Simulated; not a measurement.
Results of a calculation; reference values are marked as such.
Mean orbital radii <r> (bohr) of the curium ion Cm10+, [Hg] 5f4 6p2, at several levels of relativity; Dirac values are averaged over j with weights 2j + 1. Spin-unpolarised spherical Kohn-Sham, PBEsol, point nucleus unless stated (finite: rms radius 5.8153 fm), a radial shooting solver on a logarithmic mesh with Libxc functionals. A level marked "c x" has the speed of light scaled by that factor and shares open shells by 2j + 1; other Dirac levels either fill j = l - 1/2 first or share by 2j + 1.

shell,non-rel.,scalar-rel.,"scalar-rel., finite nucleus","Dirac, c x 5","change of magnitude, last against first (%)"
4s,0.3457,0.2986,0.2989,0.3441,-0.48
4p,0.3443,0.3237,0.3237,0.3435,-0.25
4d,0.3388,0.3350,0.3350,0.3386,-0.05
4f,0.3221,0.3271,0.3271,0.3222,+0.05
5s,0.6996,0.6106,0.6112,0.6965,-0.44
5p,0.7244,0.6874,0.6874,0.7229,-0.21
5d,0.7874,0.7883,0.7882,0.7874,0.00
6s,1.390,1.233,1.234,1.385,-0.38
5f,0.9664,1.007,1.007,0.9679,+0.15
6p,1.478,1.419,1.419,1.476,-0.16
6d (empty),1.694,1.705,1.705,1.695,+0.02
7s (empty),2.420,2.211,2.213,2.413,-0.28

Timing: 4 timed runs behind this took 0.1 to 0.16 s of wall time each, on one thread (processor not recorded).
